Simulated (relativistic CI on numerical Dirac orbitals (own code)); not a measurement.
**Energy levels of U⁸⁰⁺**

Method of calculation: Dirac-Coulomb-Breit CI, orbitals from a KLI potential per configuration, a model potential for QED, unscaled Slater integrals (own radial code, finite nucleus).

CI space (outside the closed core [Ne]): 3s2, 3s.3p, 3p2, 3s.3d, 3d2, 3p.3d, 3p.4s, 3d.4s, 3s.4s, 3s.4p, 3s.4d, 3s.4f, 3s.5s, 3s.5p, 4s2, 3s.5d, 3s.5f, 3s.5g, 3s.6s, 3s.6p, 3s.6d. Levels of other configurations are missing.

| No. | Configuration | Term | J | E (eV) | % | Next component (%) |
| --- | --- | --- | --- | --- | --- | --- |
| 1 | 3s2 | 1S | 0 | 0.00 | 99 |  |
| 2 | 3s.3p | 3P° | 0 | 201.91 | 100 |  |
| 3 | 3s.3p | 3P° | 1 | 224.01 | 70 | 30 1P° |
| 4 | 3p2 | 3P | 0 | 478.45 | 67 | 32 1S |
| 5 | 3s.3p | 3P° | 2 | 1269.22 | 100 |  |
| 6 | 3s.3p | 1P° | 1 | 1318.70 | 69 | 30 3P° |
| 7 | 3p2 | 1D | 2 | 1518.20 | 48 | 24 3P |
| 8 | 3p2 | 3P | 1 | 1525.79 | 100 |  |
| 9 | 3s.3d | 3D | 1 | 1550.53 | 100 |  |
| 10 | 3s.3d | 3D | 2 | 1575.77 | 54 | 19 1D |
| 11 | 3p.3d | 3F° | 2 | 1766.22 | 75 | 20 1D° |
| 12 | 3s.3d | 3D | 3 | 1776.75 | 100 |  |
| 13 | 3s.3d | 1D | 2 | 1799.03 | 66 | 33 3D |
| 14 | 3p.3d | 3D° | 1 | 1815.52 | 51 | 32 1P° |
| 15 | 3p.3d | 3P° | 2 | 2019.60 | 48 | 35 3D° |
| 16 | 3p.3d | 3F° | 3 | 2024.66 | 48 | 30 1F° |
| 17 | 3p2 | 3P | 2 | 2601.61 | 66 | 34 1D |
| 18 | 3p2 | 1S | 0 | 2627.98 | 67 | 32 3P |
| 19 | 3p.3d | 3D° | 2 | 2853.08 | 52 | 23 1D° |
| 20 | 3p.3d | 3F° | 3 | 2865.85 | 51 | 38 1F° |
| 21 | 3p.3d | 3P° | 0 | 2866.55 | 100 |  |
| 22 | 3p.3d | 3P° | 1 | 2866.76 | 56 | 38 3D° |
| 23 | 3p.3d | 3F° | 4 | 3064.10 | 100 |  |
| 24 | 3p.3d | 3P° | 2 | 3079.26 | 44 | 44 1D° |
| 25 | 3p.3d | 3D° | 3 | 3102.48 | 67 | 32 1F° |
| 26 | 3p.3d | 1P° | 1 | 3119.89 | 63 | 27 3P° |
| 27 | 3d2 | 3F | 2 | 3120.13 | 70 | 26 1D |
| 28 | 3d2 | 3P | 0 | 3156.83 | 65 | 35 1S |
| 29 | 3d2 | 3F | 3 | 3340.76 | 100 |  |
| 30 | 3d2 | 3P | 2 | 3356.28 | 50 | 27 1D |
| 31 | 3d2 | 1G | 4 | 3359.94 | 76 | 24 3F |
| 32 | 3d2 | 3P | 1 | 3364.42 | 100 |  |
| 33 | 3d2 | 3F | 4 | 3572.80 | 76 | 24 1G |
| 34 | 3d2 | 1D | 2 | 3587.22 | 48 | 46 3P |
| 35 | 3d2 | 1S | 0 | 3623.84 | 65 | 35 3P |
| 36 | 3s.4s | 3S | 1 | 5524.69 | 100 |  |
| 37 | 3s.4s | 1S | 0 | 5546.21 | 100 |  |
| 38 | 3s.4p | 3P° | 0 | 5628.94 | 100 |  |
| 39 | 3s.4p | 3P° | 1 | 5630.72 | 67 | 33 1P° |
| 40 | 3p.4s | 3P° | 0 | 5762.71 | 100 |  |
| 41 | 3p.4s | 3P° | 1 | 5763.76 | 67 | 33 1P° |
| 42 | 3s.4p | 3P° | 2 | 6062.89 | 100 |  |
| 43 | 3s.4p | 1P° | 1 | 6069.08 | 67 | 33 3P° |
| 44 | 3s.4d | 3D | 1 | 6164.92 | 100 |  |
| 45 | 3s.4d | 3D | 2 | 6165.99 | 62 | 38 1D |
| 46 | 3s.4d | 3D | 3 | 6261.97 | 100 |  |
| 47 | 3s.4d | 1D | 2 | 6264.45 | 62 | 38 3D |
| 48 | 3s.4f | 3F° | 2 | 6318.72 | 100 |  |
| 49 | 3s.4f | 3F° | 3 | 6322.54 | 70 | 30 1F° |
| 50 | 3s.4f | 3F° | 4 | 6360.73 | 100 |  |
| 51 | 3s.4f | 1F° | 3 | 6368.94 | 70 | 30 3F° |
| 52 | 3p.4s | 3P° | 2 | 6837.16 | 100 |  |
| 53 | 3p.4s | 1P° | 1 | 6843.33 | 67 | 33 3P° |
| 54 | 3d.4s | 3D | 1 | 7087.24 | 100 |  |
| 55 | 3d.4s | 3D | 2 | 7088.88 | 61 | 39 1D |
| 56 | 3d.4s | 3D | 3 | 7316.04 | 100 |  |
| 57 | 3d.4s | 1D | 2 | 7319.27 | 61 | 39 3D |
| 58 | 3s.5s | 3S | 1 | 7966.08 | 100 |  |
| 59 | 3s.5s | 1S | 0 | 7973.80 | 100 |  |
| 60 | 3s.5p | 3P° | 0 | 8017.24 | 100 |  |
| 61 | 3s.5p | 3P° | 1 | 8017.84 | 67 | 33 1P° |
| 62 | 3s.5p | 3P° | 2 | 8234.24 | 100 |  |
| 63 | 3s.5p | 1P° | 1 | 8236.28 | 67 | 33 3P° |
| 64 | 3s.5d | 3D | 1 | 8283.84 | 100 |  |
| 65 | 3s.5d | 3D | 2 | 8284.39 | 62 | 38 1D |
| 66 | 3s.5d | 3D | 3 | 8333.66 | 100 |  |
| 67 | 3s.5d | 1D | 2 | 8334.96 | 62 | 38 3D |
| 68 | 3s.5f | 3F° | 2 | 8361.79 | 100 |  |
| 69 | 3s.5f | 3F° | 3 | 8363.10 | 66 | 34 1F° |
| 70 | 3s.5f | 3F° | 4 | 8383.49 | 100 |  |

Energies count from the lowest computed level; ° marks odd parity.

The mean weight of the leading LS term, summed over parents, in these 70 levels is 78 %, and that of the leading jj configuration (from the same eigenvectors) 99 %, so the LS labels are nominal.

At this charge energies of transitions that change n are usually good to better than 1 %, and those within a shell (Δn = 0) to a few per cent.

LS names give the leading component of a level, which can be under half, so a name can repeat, a term be missing and a line seem to break the LS rules.

Cost: the calculation behind this took 1.3 s (wall time) on one thread (processor not recorded).
